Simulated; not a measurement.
Removal energies from the rutherfordium ion Rf2+, [Rn] 5f14 7s2, by Delta-SCF beside the eigenvalue of the level emptied. All-electron calculation, scalar-relativistic Kohn-Sham, BLYP, spin-polarised, spherical densities, finite nucleus; Fermi nuclear charge, rms radius of each element as measured or else 0.836 A^(1/3) + 0.57 fm. Program: a radial shooting solver on a logarithmic mesh with Libxc functionals. Open shells are filled with parallel spins first.

| removed from | final configuration | Delta-SCF (eV) | -eigenvalue (eV) |
|---|---|---|---|
| 7s | [Rn] 5f14 7s1 | 24.000 | 20.310 |
| 5f | [Rn] 5f13 7s2 | 44.543 | 36.024 |
| 6p | [Hg] 5f14 6p5 7s2 | 58.205 | 51.715 |
| 6s | [Xe] 4f14 5d10 5f14 6s1 6p6 7s2 | 103.28 | 95.792 |

Cost: 5 timed runs behind this took 0.46 to 0.48 s of wall time each (median 0.46 s), on one thread (processor not recorded).
